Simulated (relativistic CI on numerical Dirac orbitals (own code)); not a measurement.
Inner-shell lines of Re XLV

Computed by Dirac-Coulomb-Breit CI, KLI orbitals optimised for each configuration, QED by a radiative potential, unscaled Slater integrals (own radial code, finite nucleus).

CI space (outside the closed core 1s2 2s2 3s2 3p6 3d10): 2p6 4s2 4p, 2p5 4s2 4p 4d, 2p5 4s2 4p 5s, 2p5 4s2 4p 5d, 2p6 4s 4p2, 2p5 4s 4p2 5s. Levels of other configurations are missing.

The table holds the strongest lines. The upper levels have an inner-shell vacancy. Auger decay, open to those above the ionisation limit, is not computed, and radiative decays to configurations outside the model are missing too. Absolute energies can be off by a few tenths of a per cent, so close lines can change order. LS names give the leading component, which can be well under half, for lower levels too. Brackets number the levels in order of energy.

```csv
λ (Å),Upper,Lower,A (s⁻¹),gA (s⁻¹)
1.15964,2p5 4s2 4p 4d 2D_5/2 [41],2p6 4s2 4p 2P°_3/2 [3],7.71e+13,4.62e+14
1.15849,2p5 4s2 4p 4d 2D_5/2 [45],2p6 4s2 4p 2P°_3/2 [3],4.39e+14,2.63e+15
1.15834,2p5 4s2 4p 4d 2P_1/2 [24],2p6 4s2 4p 2P°_1/2 [1],6.35e+14,1.27e+15
1.15827,2p5 4s2 4p 4d 2D_3/2 [25],2p6 4s2 4p 2P°_1/2 [1],6.11e+14,2.45e+15
1.15748,2p5 4s2 4p 4d 2D_5/2 [49],2p6 4s2 4p 2P°_3/2 [3],9.19e+13,5.52e+14
1.15735,2p5 4s2 4p 4d 2P_3/2 [50],2p6 4s2 4p 2P°_3/2 [3],3.67e+14,1.47e+15
1.15721,2p5 4s2 4p 4d 2S_1/2 [51],2p6 4s2 4p 2P°_3/2 [3],4.76e+14,9.53e+14
1.07932,2p5 4s2 4p 5d 2P_1/2 [82],2p6 4s2 4p 2P°_1/2 [1],2.90e+14,5.79e+14
1.0793,2p5 4s2 4p 5d 2D_3/2 [83],2p6 4s2 4p 2P°_1/2 [1],2.88e+14,1.15e+15
1.07917,2p5 4s2 4p 5d 2D_5/2 [128],2p6 4s2 4p 2P°_3/2 [3],1.43e+14,8.58e+14
1.07909,2p5 4s2 4p 5d 2P_3/2 [130],2p6 4s2 4p 2P°_3/2 [3],2.53e+14,1.01e+15
1.07895,2p5 4s2 4p 5d 2D_5/2 [132],2p6 4s2 4p 2P°_3/2 [3],9.16e+13,5.49e+14
1.0789,2p5 4s2 4p 5d 2S_1/2 [133],2p6 4s2 4p 2P°_3/2 [3],2.63e+14,5.26e+14
1.02466,2p5 4s2 4p 4d 2D_3/2 [156],2p6 4s2 4p 2P°_1/2 [1],3.96e+14,1.58e+15
1.02401,2p5 4s2 4p 4d 4D_3/2 [167],2p6 4s2 4p 2P°_3/2 [3],3.01e+14,1.20e+15
1.02382,2p5 4s2 4p 4d 4P_1/2 [168],2p6 4s2 4p 2P°_3/2 [3],3.92e+14,7.84e+14
1.02382,2p5 4s2 4p 4d 2D_5/2 [169],2p6 4s2 4p 2P°_3/2 [3],3.42e+14,2.05e+15
1.02361,2p5 4s2 4p 4d 2P_1/2 [157],2p6 4s2 4p 2P°_1/2 [1],4.00e+14,8.00e+14
0.960611,2p5 4s2 4p 5d 2D_3/2 [215],2p6 4s2 4p 2P°_3/2 [3],1.37e+14,5.47e+14
0.960553,2p5 4s2 4p 5d 2D_5/2 [216],2p6 4s2 4p 2P°_3/2 [3],1.71e+14,1.03e+15
```

Run time: the calculation behind this took 0.41 s (wall time) on one thread (processor not recorded).
